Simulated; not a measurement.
Fractional charge and spin in the 6p shell of uranium: the spin-up occupation runs from 2 to 3 and the spin-down occupation from 2 to 3; the fullest corner is U+, [Hg] 5f(up 1.5, down 1.5) 7s2 6p(up 3, down 3). Calculated with a radial shooting solver on a logarithmic mesh with Libxc functionals: scalar-relativistic Kohn-Sham, LDA (Slater exchange, Perdew-Wang correlation), spin-polarised, spherical densities, point nucleus. Energy (eV) minus the two flat planes that join the four corners (they meet along the diagonal where the two added fractions sum to one electron); zero is where a piecewise linear energy would lie.

down \ up       2    2.25     2.5    2.75       3
2           0.000  -1.026  -1.362  -1.017   0.000
2.25       -1.026  -1.321  -0.936   0.119  -0.954
2.5        -1.362  -0.936   0.159  -0.877  -1.264
2.75       -1.017   0.119  -0.877  -1.226  -0.942
3           0.000  -0.954  -1.264  -0.942   0.000

Corners above the fullest one (they belong to U2+ and the next ion): (up 3, down 2) 35.678 eV, (up 2, down 3) 35.678 eV, (up 2, down 2) 82.510 eV. With half an added electron in each spin the energy lies 0.159 eV from the planes, and with half an added electron in spin up alone -1.362 eV. The planes are only a guide here: the flat-plane condition holds for ground states with one frontier orbital, while this shell lies below other occupied shells, so the corners above the fullest one are inner-hole states and not the ground states of those ions.

Run times: 15 timed runs behind this needed 0.47 to 5.5 s of wall time each (median 0.49 s), on one thread (processor not recorded).
